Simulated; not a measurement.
Input (CCSD(T)/STO-3G):

Input:
```yaml
crystal:
  periodic: [false, false, false]
  atoms:
    - {symbol: As, position_ang: [0.01441546, 0.01990738, 0.05382047]}
    - {symbol: H, position_ang: [-0.74881584, -1.03350634, -0.75816386]}
    - {symbol: H, position_ang: [-1.19082544, 1.15022297, -0.50923401]}
    - {symbol: H, position_ang: [1.46393108, -0.77366026, -0.50867770]}
basis:
  gaussian:
    orbitals: STO-3G
total_charge: -1
magnetization: {spin_polarized: true, initial_magnetization: 1}
correlation: {method: ccsd_t, electrons: outside_noble_gas}
```

Output:

```
WARN dft: RAYON_NUM_THREADS=1 ignored (pool sized by the plan → 1); use --threads N
Functional definition: HF
integrals: 0.00 GiB planned
212 factors; integrals over basis functions are off by at most 1.0e-5 eV
mean field: 0.05 GiB planned
mean field evaluation 1: about -60155.4810 eV, gradient 4.0e0 eV
mean field evaluation 2: about -60155.5070 eV, gradient 4.0e0 eV
mean field evaluation 4: about -60155.8547 eV, gradient 1.2e0 eV
mean field evaluation 8: about -60155.9219 eV, gradient 5.8e-3 eV
mean field evaluation 16: about -60155.8878 eV, gradient 4.1e-1 eV
mean field -60155.92193578 eV, -2210.6893559914 hartree, gradient 2.0e-6 eV, S^2 0.801845; 0 other end points of the search recorded, 0 dependent functions left out
14 core orbitals not correlated
reference -60155.92193578 eV, -2210.6893559914 hartree; 5, 4 occupied and 2, 3 virtual orbitals, 212 factors
second order -0.84833341 eV of doubles, -0.00000000 eV of singles
coupled cluster: 0.04 GiB planned
cycle   1  -1.16156245 eV  change   -3.1e-1 eV  update   5.9e-2
cycle   2  -1.40514971 eV  change   -2.4e-1 eV  update   3.2e-2
cycle   3  -1.42782317 eV  change   -2.3e-2 eV  update   1.1e-2
cycle   4  -1.43640095 eV  change   -8.6e-3 eV  update   3.2e-3
cycle   5  -1.43348424 eV  change    2.9e-3 eV  update   1.1e-3
cycle   6  -1.43534370 eV  change   -1.9e-3 eV  update   3.5e-4
cycle   7  -1.43477764 eV  change    5.7e-4 eV  update   1.1e-4
cycle   8  -1.43493998 eV  change   -1.6e-4 eV  update   3.1e-5
cycle   9  -1.43489260 eV  change    4.7e-5 eV  update   8.4e-6
cycle  10  -1.43489756 eV  change   -5.0e-6 eV  update   2.0e-6
coupled cluster: 0.04 GiB planned
perturbative correction -0.01004910 eV, -0.0003692976 hartree
Total energy: -60157.36688243 eV, -2210.7424568017 hartree
```
